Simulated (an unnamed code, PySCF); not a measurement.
Stretching the Se4–H5 bond in GaH3Se (SMILES [GaH2][SeH]) (multiplicity 1 held, fragments rigid). Energies count from the point at 1.471 Å.
Geometry at that point (charge 0, multiplicity 1):
```xyz
5

Ga     0.27486     0.01122    -1.15295
H     -0.80376    -0.57602    -2.11692
H      1.66170     0.60371    -1.55588
Se    -0.30399    -0.02840     1.11359
H      0.95712     0.59005     1.55217
```

Restricted levels (R-, RO-) in cc, def2 and unpolarised 6-31G sets keep to the state of the molecule at rest. U- levels take the lowest unrestricted solution at each point, which mixes spins at long bonds. Active spaces are followed from a long bond inwards. Curves can end on different states.

Correlated levels freeze the cores. Filled d and f shells under p-block atoms count as core. Rows in LANL2DZ carry no dispersion term and start afresh at each structure. LANL2DZ brings its own core potentials from Na on.

Codes used: unnamed code (Gaussian orbitals); PySCF for LANL2DZ rows. Values without a source in brackets are computed.

| level | energy at R = 4.709 Å (kcal/mol) |
|---|---|
| U-HF/LANL2DZ | 50.00 |
| U-PBE/cc-pVTZ | 80.96 |
| U-r2SCAN/cc-pVTZ | 81.56 |
| U-B3LYP/cc-pVTZ | 81.50 |
| R-MP2/cc-pVTZ | [?] |
| R-CCSD(T)/cc-pVTZ | 71.94 |
| U-CCSD(T)/cc-pVTZ | 81.68 |
| FIC-MRCISD on CASSCF(4,3)/cc-pVTZ | 80.33 |
| FIC-MRCISD+Q on CASSCF(4,3)/cc-pVTZ | 81.38 |

Some entries are withheld; supply them.


- R-MP2/cc-pVTZ, energy at R = 4.709 Å (kcal/mol): 101.48

At this length a closed-shell reference no longer describes the broken bond: R-CCSD(T) falls to 71.94 kcal/mol, below U-CCSD(T) (81.68) and FIC-MRCISD+Q (81.38), and R-MP2 lies far above them; both restricted values are failures of the method, not the bond's true energy.

Doubts at one or more of the structures used: a spin-contaminated determinant (U-HF/LANL2DZ, U-PBE/cc-pVTZ, U-r2SCAN/cc-pVTZ, U-B3LYP/cc-pVTZ, U-CCSD(T)/cc-pVTZ); a restricted determinant that unrestricted orbitals would lower (R-MP2/cc-pVTZ, R-CCSD(T)/cc-pVTZ); other coupled-cluster roots lie near (R-CCSD(T)/cc-pVTZ); T1 above 0.05 (R-CCSD(T)/cc-pVTZ); active orbitals that take no part (FIC-MRCISD on CASSCF(4,3)/cc-pVTZ, FIC-MRCISD+Q on CASSCF(4,3)/cc-pVTZ).

The unnamed code is a quantum-chemistry and plane-wave program.
